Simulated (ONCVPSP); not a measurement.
# Building the ONCV potential for Dy (Wu-Cohen, scalar-relativistic).

```json
{
  "Element": "dysprosium (Dy)",
  "Generator": "ONCVPSP 4.0.1",
  "Type": "optimised norm-conserving Vanderbilt (ONCV)",
  "Functional": "Wu-Cohen",
  "Relativity": "scalar-relativistic",
  "Frozen core": "[Xe]",
  "Valence charge": "12",
  "Reference configuration": "4f10 6s1.5 6p0.5",
  "Partial waves": "6s: rc 3.10 bohr, ncon 3, nbas 6, qcut 2.5 1/bohr, 2 projectors, debl 2 Ha; 6p: rc 4.00 bohr, ncon 3, nbas 6, qcut 1.9 1/bohr, 1 projector; d scattering state at 0.37 Ha: rc 4.10 bohr, ncon 4, nbas 9, qcut 2.6 1/bohr, 1 projector; 4f: rc 0.80 bohr, ncon 4, nbas 8, qcut 21.2 1/bohr, local",
  "Local potential": "the f channel",
  "Core correction": "Teter function, fcfact 5, rcfact 1.6"
}
```

(1) Is a potential produced?

Results:

(1) No. ONCVPSP 4.0.1 stopped with "sratom123: lschfb convergence ERROR n,l,iter= 4 3 4": the all-electron bound-state solver failed for one shell.

The ONCVPSP run behind this lasted 0.05 s of wall time on one thread (processor not recorded).
